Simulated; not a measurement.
Series BX3: PBE0-D4/def2-TZVP single points on relaxed structures, gas phase. Core potentials for I, no spin–orbit coupling. Binding counts from free atoms in the multiplicity of their measured ground term, without zero-point energy. A dash marks a value that wasn't run or was left out as unsound. The structures are stationary points that may keep the symmetry of their start. Remarks come from the PBE and PBE0 runs and from stability tests at other levels; not every state was tested. HOMO above LUMO (over both spins in singlets and doublets, within one spin in higher multiplets; at PBE or PBE0), or a gap under 0.15 eV within one spin, warns that the state may not be the lowest or that an electron is smeared out.

| species | atoms | state | geometry | HOMO (eV) | LUMO (eV) | gap (eV) | vertical IE (eV) | vertical triplet (eV) | binding per atom (eV) | point group (within 0.1 Å) | remarks |
| --- | --- | --- | --- | --- | --- | --- | --- | --- | --- | --- | --- |
| BH3 | 4 | singlet | r2SCAN-D4/def2-TZVP | -9.92 | -1.95 | 7.97 | 13.04 | 5.09 | 3.03 | D3h | gap within one spin near zero at PBE or PBE0 (+1 doublet), gap within one spin near zero at PBE or PBE0 (triplet), HOMO above LUMO (triplet) |
| BF3 | 4 | singlet | PBE-D4/def2-TZVP | -12.24 | 0.40 | 12.64 | 15.26 | – | 5.06 | D3h | – |
| BBr3 | 4 | singlet | PBE0-D4/def2-SVP | -8.31 | -2.11 | 6.20 | 10.32 | 4.45 | 3.09 | D3h | – |
| B(CN)3 (BC3N3) | 7 | singlet | B3LYP-D4/def2-SVP | -10.99 | -5.29 | 5.71 | 13.03 | 3.89 | 5.67 | D3h | gap within one spin near zero at PBE or PBE0 (+1 doublet), gap within one spin near zero at PBE or PBE0 (triplet) |
| B(NH2)3 (BN3H6) | 10 | singlet | PBE-D4/def2-SVP | -6.65 | 0.79 | 7.44 | 8.90 | 5.80 | 3.92 | – | gap within one spin near zero at PBE or PBE0 (+1 doublet), HOMO above LUMO (+1 doublet), gap within one spin near zero at PBE or PBE0 (triplet), HOMO above LUMO (triplet) |
| BMe3 (C3H9B) | 13 | singlet | r2SCAN-D4/def2-SVP | -8.50 | -0.17 | 8.33 | 10.62 | 5.88 | 4.03 | C3h | gap within one spin near zero at PBE or PBE0 (+1 doublet), HOMO above LUMO (+1 doublet), gap within one spin near zero at PBE or PBE0 (triplet), HOMO above LUMO (triplet) |
| B(CH2SiH3)3 (C3H15BSi3) | 22 | singlet | PBE-D4/def2-SVP | -8.37 | -0.89 | 7.48 | 9.98 | 5.55 | 3.62 | – | gap within one spin near zero at PBE or PBE0 (+1 doublet), gap within one spin near zero at PBE or PBE0 (triplet) |
| B(OEt)3 (C6H15BO3) | 25 | singlet | PBE-D4/def2-SVP | -7.84 | 0.95 | 8.79 | 9.61 | – | 4.28 | – | gap within one spin near zero at PBE or PBE0 (triplet) |

(1) Estimate the rows for BI3 (singlet, PBE-D4/def2-SVP geometry); BCl3 (singlet, PBE-D4/def2-TZVP geometry); B(OH)3 (BO3H3) (singlet, r2SCAN-D4/def2-TZVP geometry); B(SiH3)3 (Si3BH9) (singlet, r2SCAN-D4/def2-SVP geometry).

(1) 
```json
{"species": "BI3", "atoms": "4", "state": "singlet", "geometry": "PBE-D4/def2-SVP", "HOMO (eV)": "-7.41", "LUMO (eV)": "-2.56", "gap (eV)": "4.86", "vertical IE (eV)": "9.18", "vertical triplet (eV)": "3.28", "binding per atom (eV)": "2.55", "point group (within 0.1 Å)": "D3h", "remarks": "–"}
{"species": "BCl3", "atoms": "4", "state": "singlet", "geometry": "PBE-D4/def2-TZVP", "HOMO (eV)": "-9.11", "LUMO (eV)": "-1.75", "gap (eV)": "7.37", "vertical IE (eV)": "11.33", "vertical triplet (eV)": "5.45", "binding per atom (eV)": "3.60", "point group (within 0.1 Å)": "D3h", "remarks": "–"}
{"species": "B(OH)3 (BO3H3)", "atoms": "7", "state": "singlet", "geometry": "r2SCAN-D4/def2-TZVP", "HOMO (eV)": "-9.17", "LUMO (eV)": "0.12", "gap (eV)": "9.29", "vertical IE (eV)": "11.79", "vertical triplet (eV)": "–", "binding per atom (eV)": "4.47", "point group (within 0.1 Å)": "Cs", "remarks": "gap within one spin near zero at PBE or PBE0 (+1 doublet), HOMO above LUMO (+1 doublet), gap within one spin near zero at PBE or PBE0 (triplet), HOMO above LUMO (triplet)"}
{"species": "B(SiH3)3 (Si3BH9)", "atoms": "13", "state": "singlet", "geometry": "r2SCAN-D4/def2-SVP", "HOMO (eV)": "-8.04", "LUMO (eV)": "-3.25", "gap (eV)": "4.79", "vertical IE (eV)": "9.78", "vertical triplet (eV)": "2.45", "binding per atom (eV)": "3.00", "point group (within 0.1 Å)": "–", "remarks": "gap within one spin near zero at PBE or PBE0 (+1 doublet), gap within one spin near zero at PBE or PBE0 (triplet)"}
```

The gap (eV) runs from 4.79 (B(SiH3)3) to 12.64 (BF3). The vertical IE (eV) runs from 8.90 (B(NH2)3) to 15.26 (BF3). The vertical triplet (eV) runs from 2.45 (B(SiH3)3) to 5.88 (BMe3).

Wall time of the runs, where recorded: r2SCAN-D4/def2-TZVP relaxation (2 runs, 4 to 7 atoms), 2.2 to 2.8 s each on 2 to 4 threads; PBE0-D4/def2-TZVP single point (36 runs, 4 to 25 atoms), 0.35 to 21 s each on 2 to 4 threads, plus one NVIDIA H100 GPU for 6 of the runs; PBE0-D4/def2-SVP relaxation (4 atoms), 8 s on 2 threads; r2SCAN-D4/def2-SVP relaxation (2 runs, 13 atoms), 6.5 to 9.5 s each on 2 to 4 threads; B3LYP-D4/def2-SVP relaxation (7 atoms), 8 s on 2 threads; PBE-D4/def2-TZVP relaxation (2 runs, 4 atoms), 6.5 to 10 s each on 2 threads; PBE-D4/def2-SVP relaxation (4 runs, 4 to 25 atoms), 2 to 21 s each on 2 to 4 threads, plus one NVIDIA H100 GPU for 2 of the runs. They ran on 2 to 4 threads of various AMD EPYC, Arm Neoverse and Intel Xeon processors, plus one NVIDIA H100 GPU for 8 of the runs. Launch command of the longest: `dft run in.yaml --threads 2 --pin off --events-out ev --progress --plain --max-ram 32768MiB --backend cuda --devices 0, --max-vram 18GiB`. The times give a sense of scale, and aren't a controlled comparison. The hosts and some GPUs were shared, and the program was a development build.
